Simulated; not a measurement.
Consider the ligand exchange at the Sn–C bond: `C[CH2][SnH2][F]` + NH₃ → `[NH2][SnH2][F]` + `CC`.

Gas-phase electronic energies from the program, PBE0-D4/def2-TZVP geometries. CCSD(T)/CBS adds triple-zeta CCSD(T) − MP2 to the extrapolated MP2 energy (def2 sets, frozen cores). This one scheme is used for every species. Functionals use def2-TZVPP. B3LYP here is the variant with VWN-RPA as its local correlation; programs differ in this. Elements past krypton have def2 core potentials. For Sn outer-core shells are correlated without core-valence functions, which leaves a few kJ/mol of doubt a bond. One conformer a species, not always the lowest.

| level | ΔE (kJ/mol) | difference from CCSD(T)/CBS |
| --- | --- | --- |
| PBE-D4 | -22.3 | -0.4 |
| r2SCAN-D4 | -26.0 | -4.1 |
| PBE0-D4 | -22.2 | -0.3 |
| B3LYP-D4 | -25.8 | -3.9 |
| ωB97X-V | -27.1 | -5.2 |
| ωB97M-V | -25.0 | -3.1 |
| B2PLYP | -29.2 | -7.3 |
| PBE | -25.3 | -3.4 |
| r2SCAN | -26.9 | -5.0 |
| PBE0 | -25.0 | -3.1 |
| B3LYP | -30.7 | -8.8 |
| HF/def2-TZVPP | -36.9 | -15.0 |
| MP2/def2-TZVPP | -22.3 | -0.4 |
| SCS-MP2/def2-TZVPP | -25.9 | -4.0 |
| CCSD/def2-TZVPP | -24.2 | -2.3 |
| CCSD(T)/def2-TZVPP | -23.1 | -1.2 |
| HF/def2-QZVPP | -37.2 | -15.3 |
| MP2/def2-QZVPP | -21.7 | 0.2 |
| SCS-MP2/def2-QZVPP | -25.4 | -3.5 |
| HF/CBS(def2) | -37.3 | -15.4 |
| MP2/CBS(def2) | -21.0 | 0.9 |
| CCSD/CBS(def2) | -22.9 | -1.0 |
| CCSD(T)/CBS | -21.9 | 0 |

Largest T1 diagnostic among the species: 0.013.

In def2-TZVPP, CCSD(T) changes the Hartree–Fock value by +13.8 kJ/mol (the triples alone add +1.0 kJ/mol) and MP2 changes it by +14.7 kJ/mol. The D4 term adds +4.9 kJ/mol with B3LYP and +2.8 kJ/mol with PBE0; it sums over pairs of atoms, weighted by their polarisabilities, and B3LYP, whose exchange is more repulsive, gets the larger term.

CCSD(T)/CBS has its own doubt, a few kJ/mol and more with outer-core shells, so smaller differences from it don't rank the levels.

Wall-clock times of runs on species here (4 to 11 atoms): PBE0-D4/def2-TZVPP single point (4 runs), 0.46 to 2.6 s each on 2 to 4 threads; B3LYP-D4/def2-TZVPP single point (4 runs), 0.83 to 4.3 s each on 2 to 4 threads; r2SCAN-D4/def2-TZVPP single point (4 runs), 1.1 to 4.7 s each on 2 to 4 threads; wB97M-V/def2-TZVPP single point (4 runs), 1.9 to 11 s each on 2 to 4 threads; PBE0-D4/def2-TZVP vibrational analysis (3 runs), 7.5 s to 2.3 min each on 2 to 4 threads; MP2/def2-QZVPP single point, 21 s on 4 threads. They ran on AMD EPYC 7R13 or Arm Neoverse V1 (where recorded). Some hosts were shared, and the program was a development build.
